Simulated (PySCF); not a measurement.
Theory: PBE0-D3(BJ)/def2-SVP geometry optimisation, gas phase (PySCF 2.14.0). One conformer each; commonest isotopes, rigid rotors. Atoms past krypton carry def2 core potentials.

Species:
1. GaCl2(nPr), `CC[CH2][Ga]([Cl])[Cl]`
2. `[CH2:1]1[CH2:2][CH2:3][GeH2:4][CH2:5][CH2:6]1` with C6–C1–C2–C3 -67°, C1–C2–C3–Ge4 55°, C2–C3–Ge4–C5 -43°, C3–Ge4–C5–C6 43°
3. PtCpCl(PH3), `[PH3]->[Pt+]1234([Cl])<-[cH]5[cH]->1[cH]->2[cH-]->3[cH]->45`

Rotational constants (MHz) and dipole components (D):

| set | A | B | C | μa | μb | μc |
| --- | --- | --- | --- | --- | --- | --- |
| P | 3505 | 2036 | 1414 | 0.73 | 0.00 | 0.25 |
| Q | 2052 | 932.6 | 674.3 | 2.94 | 0.62 | 0.65 |
| R | 1699 | 954.3 | 722.1 | 0.94 | 4.53 | 0.12 |

Which set belongs to which species?

P = 2, Q = 1, R = 3.

- 1 (set Q): mass 181.9 u, 6 heavy atoms, longest extent 6.7 Å, C1, asymmetric top, Ia, Ib, Ic = 246.3, 541.9, 749.5 u·Å².
- 2 (set P): mass 146.0 u, 6 heavy atoms, longest extent 5.6 Å, Cs, asymmetric top, Ia, Ib, Ic = 144.2, 248.2, 357.4 u·Å².
- 3 (set R): mass 329.0 u, 8 heavy atoms, longest extent 6.5 Å, C1, asymmetric top, Ia, Ib, Ic = 297.5, 529.6, 699.9 u·Å².

Each constant is 505379 MHz·u·Å² over a principal moment. Point groups hold within 0.08 Å; constants that symmetry makes equal can differ a little in the computed geometry, and forbidden dipole components can keep a residue. No structure here is proved a minimum.

Cost: 3 timed runs behind this (PBE0-D3(BJ)/def2-SVP geometry optimisation; inputs of 13 to 18 atoms) took 2.8 to 13 min of wall time each, on one thread of AMD EPYC or Intel Xeon at 2.5 GHz (where recorded). Some hosts were shared with other jobs.
